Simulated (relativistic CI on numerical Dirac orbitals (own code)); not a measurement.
Radial Dirac CI calculation of Rg2+.

Command:

```sh
python run_levels.py task.json out
```

Input:

```
atom Rg  Z=111  charge=2  electrons=109
nucleus A=282  rms_radius_fm=6.0522
hamiltonian dirac-coulomb  breit=on  qed=on  c_scale=2
orbitals kli  potential=per-configuration
slater_scale 1
correlation none
mixing on
grid step=0.02 r_max=107.9
scf mixing=0.4 start=bare max_iterations=150 tolerance=2e-08 node_fill=0.05
configurations
  [Rn] 5f14 6d7 7s2
  [Rn] 5f14 6d8 7s
  [Rn] 5f14 6d9
  [Rn] 5f14 6d7 7s 7p
  [Rn] 5f14 6d8 7p
end
```

Output:

```
SCF 1: [Rn] 5f14 6d7 7s2
 iter      energy (Ha)   residual   last orbital (Ha)
    1    -36370.202682   2.44e+01   -128.51933
    2    -39685.158126   1.55e+01    -58.76749
    3    -39829.569572   1.73e+01     -1.69559
    4    -40104.945734   2.04e+01     -1.76461
    5    -40768.761279   1.12e+01     -0.46904
    6    -41106.366474   4.25e+00     -1.54326
    7    -40962.007740   6.36e+00     -0.91582
    8    -41083.016460   4.81e+00     -0.94879
    9    -41139.306944   3.05e+00     -1.16663
   10    -41162.624948   1.74e+00     -1.09410
   11    -41160.152617   1.93e+00     -0.92508
   12    -41173.806435   8.20e-01     -0.33361
   13    -41174.672355   2.98e-01     -0.65300
   14    -41174.831410   2.40e-02     -0.82581
   15    -41174.816690   1.21e-01     -0.93631
   16    -41174.805103   1.56e-01     -0.97893
   17    -41174.828726   6.32e-02     -0.90077
   18    -41174.829992   5.44e-02     -0.90307
   19    -41174.827386   1.47e-02     -0.86406
   20    -41174.828912   2.74e-03     -0.87123
   21    -41174.829184   1.56e-04     -0.87283
   22    -41174.829231   2.73e-05     -0.87290
   23    -41174.829227   7.91e-06     -0.87288
   24    -41174.829225   6.27e-06     -0.87289
   25    -41174.829225   5.28e-07     -0.87288
   26    -41174.829224   9.07e-08     -0.87288
   27    -41174.829224   1.78e-08     -0.87288
SCF 2: [Rn] 5f14 6d8 7s
 iter      energy (Ha)   residual   last orbital (Ha)
    1    -36346.723524   2.44e+01   -128.51933
      ... 84 steps not shown
SCF 5: [Rn] 5f14 6d8 7p
 iter      energy (Ha)   residual   last orbital (Ha)
    1    -36343.487760   2.44e+01   -126.90392
    2    -39679.890804   1.55e+01    -56.99791
      5d5/2 not found; potential halved back
    4    -40944.617832   7.51e+00    -22.29162
    5    -41133.460959   4.26e+00    -11.11291
    6    -41128.178770   2.84e+00     -1.19010
    7    -41166.677805   1.84e+00     -1.89595
    8    -41174.871079   2.51e-01     -0.65250
    9    -41175.004419   7.75e-02     -0.63467
   10    -41175.014484   1.35e-03     -0.62098
   11    -41175.014002   4.09e-03     -0.61948
   12    -41175.014956   1.56e-03     -0.61888
   13    -41175.014447   2.03e-03     -0.61827
   14    -41175.014687   3.16e-04     -0.61860
   15    -41175.014727   4.24e-06     -0.61867
   16    -41175.014726   6.84e-07     -0.61867
   17    -41175.014726   1.16e-08     -0.61867
orbital energies (Ha): 5f5/2 -3.9612  5f7/2 -3.9030  6s -3.9680  6p1/2 -2.9591  6p3/2 -2.7387  6d3/2 -1.2576  6d5/2 -1.2267  7s -0.8729
configuration averages (Ha): Dirac-Coulomb, Breit, QED
  6d7 7s2                     -41174.829224   15.873728   24.589501
  6d8 7s                      -41175.224104   15.873502   24.588689
  6d9                         -41175.541121   15.873279   24.587941
  6d7 7s 7p                   -41174.637806   15.873768   24.589154
  6d8 7p                      -41175.014726   15.873530   24.588331
levels: no., configuration, term, J, E (cm-1), weight
   1 6d9                    2D   5/2              0.0  0.99
   2 6d9                    2D   3/2           5820.8  0.99
   3 6d8 7s                 4F   9/2          57485.4  0.99
   4 6d8 7s                 4F   7/2          60776.6  0.92
   5 6d8 7s                 4F   5/2          63638.1  0.94
   6 6d8 7s                 4F   3/2          64987.6  0.87
   7 6d8 7s                 2F   7/2          69158.4  0.90
   8 6d8 7s                 4P   5/2          69774.3  0.53
   9 6d8 7s                 4P   3/2          73454.2  0.65
  10 6d8 7s                 2F   5/2          73908.8  0.62
  11 6d8 7s                 4P   1/2          75067.0  0.98
  12 6d8 7s                 2D   3/2          76823.6  0.46
  13 6d8 7s                 2D   5/2          79854.7  0.60
  14 6d8 7s                 2G   9/2          81490.0  0.99
lowest total energy -41135.093615 Ha
end: converged
```

Against the reference input this run has: speed of light × 2, grid step 0.02, start potential bare. The reference run ends at -46037.750239 Ha with Breit and QED terms. With a changed speed of light or nuclear radius the levels are not those of the real ion, and the QED model is not rescaled.

With so few configurations and no correlation the model can put configurations in the wrong order. Terms and fine structure of an open d or f shell near neutrality can be off by tens of per cent either way.

Run time about 1.1 s of CPU on one thread of Intel Xeon Platinum 8488C (shared host).
